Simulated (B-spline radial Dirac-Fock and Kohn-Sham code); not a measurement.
**Atomic plutonium: differential elastic cross section for electrons at 50 keV**

The computed values come from a radial B-spline solver: relativistic (Dirac) partial waves in the static field of the Dirac-Fock atom with Furness-McCarthy exchange, without polarisation or absorption potentials.

The run's input, task.json:

```json
{"items": [{
  "Z": 94,
  "q": 0,
  "cfg": [[1, 0, 2], [2, 0, 2], [2, 1, 6], [3, 0, 2], [3, 1, 6], [3, 2, 10], [4, 0, 2], [4, 1, 6], [4, 2, 10], [4, 3, 14], [5, 0, 2], [5, 1, 6], [5, 2, 10], [5, 3, 6], [6, 0, 2], [6, 1, 6], [7, 0, 2]],
  "A": 244,
  "rrms": 5.8948,
  "do": "elastic",
  "energies": [[50000, 0]],
  "theta": [0, 1, 2, 3, 5, 7, 10, 15, 20, 25, 30, 40, 50, 60, 70, 80, 90, 100, 110, 120, 130, 140, 150, 160, 170, 180]
}]}
```

Run with: `python xray2_run.py task.json out`

| θ (°) | dσ/dΩ (a₀²/sr) | Sherman function |
| --- | --- | --- |
| 0 | 1100 | 0.000 |
| 1 | 296 | 0.000 |
| 2 | 82.0 | 0.000 |
| 3 | 29.3 | 0.000 |
| 5 | 6.61 | 0.000 |
| 7 | 2.37 | 0.000 |
| 10 | 0.782 | 0.000 |
| 15 | 0.219 | -0.003 |
| 20 | 0.0891 | -0.004 |
| 25 | 0.0424 | -0.001 |
| 30 | 0.0227 | 0.009 |
| 40 | 0.00846 | 0.055 |
| 50 | 0.00405 | 0.104 |
| 60 | 0.00233 | 0.106 |
| 70 | 0.00155 | 0.033 |
| 80 | 0.00115 | -0.100 |
| 90 | 0.000926 | -0.251 |
| 100 | 0.000798 | -0.378 |
| 110 | 0.000724 | -0.458 |
| 120 | 0.000683 | -0.481 |
| 130 | 0.000660 | -0.457 |
| 140 | 0.000650 | -0.397 |
| 150 | 0.000646 | -0.313 |
| 160 | 0.000645 | -0.215 |
| 170 | 0.000645 | -0.109 |
| 180 | 0.000645 | 0.000 |

The total elastic cross section is 1.66 a₀², the first transport cross section 0.0197 a₀² and the second, weighted with (3/2) sin²θ, 0.0384 a₀². The mean deflection is ⟨1 − cos θ⟩ = 0.0119, and 0.27 % of the collisions scatter beyond 90°.

On this grid of angles the cross section has a minimum near 160°.

Phase shifts modulo π (rad) for κ = −1 to −5: -0.641, 0.969, 0.141, -0.405, -0.797.
